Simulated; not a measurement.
Results of a calculation; reference values are marked as such.
All-electron atom: Ge4+ in [Ne] 3s2 3p5 3d10 4d1 (not the ground configuration). Level of theory: Dirac Kohn-Sham, Wu-Cohen GGA, spin-unpolarised, spherical densities, finite nucleus; open shells fill j = l - 1/2 first; Fermi nuclear charge, rms radius 4.0742 fm (a radial shooting solver on a logarithmic mesh with Libxc functionals).

Unscreened Slater integrals over Kohn-Sham orbitals (hartree). Large and small components are both included. Empty in this configuration: 4s1/2.

| integral | value |
|---|---|
| F0(4d3/2,4d3/2) | 0.35746 |
| F2(4d3/2,4d3/2) | 0.18821 |
| F0(4d3/2,3d5/2) | 0.47469 |
| F2(4d3/2,3d5/2) | 0.087570 |
| G2(4d3/2,3d5/2) | 0.035711 |
| G4(4d3/2,3d5/2) | 0.026131 |
| F0(4d3/2,3d3/2) | 0.47498 |
| F2(4d3/2,3d3/2) | 0.087232 |
| G0(4d3/2,3d3/2) | 0.034551 |
| G2(4d3/2,3d3/2) | 0.035784 |
| F0(4d3/2,3p3/2) | 0.47647 |
| F2(4d3/2,3p3/2) | 0.079553 |
| G1(4d3/2,3p3/2) | 0.028600 |
| G3(4d3/2,3p3/2) | 0.023472 |
| F0(4d3/2,4s1/2) | 0.41424 |
| G2(4d3/2,4s1/2) | 0.15928 |
| F0(3d5/2,3d5/2) | 1.3362 |
| F2(3d5/2,3d5/2) | 0.63399 |
| F4(3d5/2,3d5/2) | 0.39760 |
| F0(3d5/2,3d3/2) | 1.3399 |
| F2(3d5/2,3d3/2) | 0.63560 |
| G2(3d5/2,3d3/2) | 0.63461 |
| G4(3d5/2,3d3/2) | 0.39799 |
| F0(3d5/2,3p3/2) | 1.3661 |
| F2(3d5/2,3p3/2) | 0.65419 |
| G1(3d5/2,3p3/2) | 0.79741 |
| G3(3d5/2,3p3/2) | 0.49117 |
| F0(3d5/2,4s1/2) | 0.66773 |
| G2(3d5/2,4s1/2) | 0.068895 |
| F0(3d3/2,3d3/2) | 1.3437 |
| F2(3d3/2,3d3/2) | 0.63725 |
| F0(3d3/2,3p3/2) | 1.3699 |
| F2(3d3/2,3p3/2) | 0.65553 |
| G1(3d3/2,3p3/2) | 0.79801 |
| G3(3d3/2,3p3/2) | 0.49163 |
| F0(3d3/2,4s1/2) | 0.66822 |
| G2(3d3/2,4s1/2) | 0.068226 |
| F0(3p3/2,3p3/2) | 1.4094 |
| F2(3p3/2,3p3/2) | 0.70603 |
| F0(3p3/2,4s1/2) | 0.67344 |
| G1(3p3/2,4s1/2) | 0.051564 |
| F0(4s1/2,4s1/2) | 0.53017 |

The run behind this took 0.14 s of wall time on one thread (processor not recorded).
